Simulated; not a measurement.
Charge is removed step by step from the 6d down level of neutral moscovium, starting from [Rn] 5f14 6d(up 5, down 5) 7s2 7p3. Code: a radial shooting solver on a logarithmic mesh with Libxc functionals. Model: scalar-relativistic Kohn-Sham, LDA (Slater exchange, Perdew-Wang correlation), spin-polarised, spherical densities, point nucleus; open shells are filled with parallel spins first (spin-orbit coupling, left out, can overturn this in heavy ions). At the starting occupation the eigenvalue is -21.438 eV. Estimate the energy to remove one whole electron from this level, the eigenvalue at the end, and how far E(n) bends from a straight line.

Answer. Delta-SCF 26.729 eV; final eigenvalue -32.297 eV; the deviation from the straight line is -1.359 eV at 0.5 electron removed, the largest on the grid computed. Slater's transition state (half an electron removed) gives 26.677 eV. Integrating minus the eigenvalue over the occupation (Janak's theorem) gives 26.740 eV. In this scalar-relativistic scheme the density is built from large components alone, so the theorem holds only approximately. The mean slope of the eigenvalue, de/dn, is 10.9 eV per electron.

Timing: 11 timed runs behind this needed 0.53 to 0.83 s of wall time each (median 0.58 s), on one thread (processor not recorded).
